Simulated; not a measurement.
Calculated with an electronic-structure code (gas phase, PBE0-D4/def2-TZVP geometries, no zero-point term in ΔE). CBS: MP2 limit from def2 TZ/QZ plus the TZ coupled-cluster correction, frozen cores. DFT in def2-TZVPP. B3LYP here is the variant with VWN-RPA as its local correlation; programs differ in this. def2 core potentials past Kr. For Se, Sn outer-core shells are correlated without core-valence functions, which leaves a few kJ/mol of doubt a bond. Scalar relativity is left out up to krypton. Each species was taken in one conformer, which may not be the lowest.

`CC(F)[SiH3]` + `[Cl][SnH2][SeH]` → `C[Se][SnH2][Cl]` + `FC[SiH3]`  (substitution at a C–C bond)

(1) Is it downhill or uphill in electronic energy at CCSD(T)/CBS, and by how much? (Estimate.)

(2) What do these levels give: LDA (SPW92), revPBE-D4, B97M-V, B3LYP-D4, r2SCANh, CAM-B3LYP, LC-ωPBE, HF/def2-SVP, MP2/def2-TZVPP, CCSD/def2-TZVPP, CCSD(T)/def2-TZVPP, MP2/CBS(def2)? (An estimate is asked.)

(3) What do rigid-rotor, harmonic-oscillator terms from PBE0-D4/def2-TZVP frequencies (298.15 K, 1 bar) make of the CCSD(T)/CBS value? (Estimate.)

Largest T1 diagnostic among the species: 0.011.

## Answers

(1) The program gave: Uphill: ΔE = +17.7 kJ/mol.

(2) Computed: LDA (SPW92) 29.1, revPBE-D4 15.3, B97M-V 22.5, B3LYP-D4 16.4, r2SCANh 21.4, CAM-B3LYP 23.3, LC-ωPBE 23.4, HF/def2-SVP 30.5, MP2/def2-TZVPP 14.3, CCSD/def2-TZVPP 18.9, CCSD(T)/def2-TZVPP 17.8, MP2/CBS(def2) 14.2 kJ/mol.

(3) The program gave: ΔZPE = +5.3 kJ/mol, ΔH = +23.9 kJ/mol, ΔS = 9 J/(mol·K), ΔG = +21.1 kJ/mol. Modes under 50 cm⁻¹ make the entropy rough.

Leaving LDA and LC-ωPBE aside and taking each functional with its dispersion term where it has one, the values, not all of them listed here, spread over 8.5 kJ/mol, from BLYP-D4 to B97M-V. LDA lies +10.6 kJ/mol from PBE without D4. At CCSD(T), def2-SVP lies +17.0 kJ/mol from the extrapolated value and def2-TZVPP +0.1 kJ/mol. From BLYP to BHLYP (50 % exact exchange), in def2-TZVPP and without D4, ΔE moves by +5.0 kJ/mol.

Wall-clock times of runs on species here (6 to 11 atoms): revPBE-D4/def2-TZVPP single point (4 runs), 1.4 to 3 s each; PBE-D4/def2-TZVPP single point (4 runs), 2 to 3.7 s each; PBE0-D4/def2-TZVPP single point (4 runs), 1.7 to 4.3 s each; B3LYP-D4/def2-TZVPP single point (4 runs), 2.2 to 7 s each; PBE0-D4/def2-TZVP relaxation (4 runs), 13 to 36 s each; CCSD(T)/def2-TZVPP single point (4 runs), 23 s to 7.9 min each. They ran on 2 to 4 threads of Arm Neoverse V1 or Arm Neoverse V2 (where recorded). Some hosts were shared, and the program was a development build.
